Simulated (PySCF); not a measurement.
Magnetic shielding above rings: a mixed set.

Definitions: NICS(0) = −σiso at the ring centroid; NICS(1) = −σiso and NICS(1)zz = −σzz at ±1 Å along the ring normal z. Level: GIAO PBE0/pcSseg-1 (PySCF, non-relativistic, gas phase) on the GFN2-xTB geometries, one conformer each. Atom numbers follow the mapped SMILES.

Question: Order these rings by mean NICS(1)zz, lowest (most negative) first (ppm).
A. ring C2–C3–N4–C5–N9 in `[CH3:1][c:2]1[cH:3][nH:4][c:5]([C:6](=[O:7])[OH:8])[n:9]1`
B. ring C3–C5–Si6 in `[F:1][CH2:2][C@@:3]1([SiH3:4])[CH2:5][SiH2:6]1`
C. ring C3–C4–S5–C6–Si8 in `[CH3:1][CH2:2][C:3]1=[CH:4][S:5][C@@H:6]([F:7])[SiH2:8]1`
D. ring C3–C4–N5–N6–N7 in `[CH:1]#[C:2][c:3]1[cH:4][n:5][n:6][n:7]1[CH2:8][CH:9]=[CH2:10]`
E. ring C3–N4–C5–C6–P7 in `[CH3:1][O:2][c:3]1[nH:4][cH:5][cH:6][p:7]1`
F. ring C2–C3–C4–C5–C6 in `[CH3:1][C@H:2]1[CH:3]=[CH:4][CH2:5][CH2:6]1`
G. ring N3–C4–C5–C6–N7 in `[CH3:1][CH2:2][N:3]1[CH2:4][CH2:5][CH2:6][N:7]1[CH2:8][CH3:9]`

Answer: D (-32.0), A (-29.0), E (-25.6), B (-17.7), G (-9.1), F (-2.9), C (0.3).

```tsv
SMILES	ring	NICS(0)	NICS(1)	NICS(1)zz	HOMA	rms pucker (Å)	ring atoms with four or more neighbours
C#Cc1cnnn1CC=C	5-membered ring with 3 N; formal bonds all aromatic	-13.0	-12.8	-32.0	0.96	0.00	0
Cc1c[nH]c(C(=O)O)n1	5-membered ring with 2 N; formal bonds all aromatic	-12.6	-11.3	-29.0	0.96	0.00	0
COc1[nH]ccp1	5-membered ring with N and P; formal bonds all aromatic	-13.3	-10.4	-25.6	0.80	0.00	0
FC[C@@]1([SiH3])C[SiH2]1	3-membered ring with Si; formal bonds all single	-29.4	-8.5	-17.7	–	0.00	3
CCN1CCCN1CC	5-membered ring with 2 N; formal bonds all single	-8.1	-4.1	-9.1	–	0.14	3
C[C@H]1C=CCC1	5-membered carbocycle; formal bonds 1 double, 4 single	-2.4	-3.2	-2.9	–	0.08	3
CCC1=CS[C@@H](F)[SiH2]1	5-membered ring with S and Si; formal bonds 1 double, 4 single	-3.7	-2.5	0.3	–	0.06	2
```

NICS(0) gives another order. The isotropic NICS(1) gives the same order. HOMA uses Krygowski's 1993 parameters; it is left out where a ring has a four-coordinate atom, a triple bond, no multiple bond or a kind of bond without parameters. NICS(1) and NICS(1)zz are means over the two faces.

Time and hardware: 7 timed runs behind this (PBE0/pcSseg-1 NMR shielding; inputs of 13 to 25 atoms) took 16 to 78 s of wall time each (median 37 s), on one thread of Arm Neoverse N1 or Arm Neoverse V1 (where recorded). Some hosts were shared with other jobs, which can slow a run.
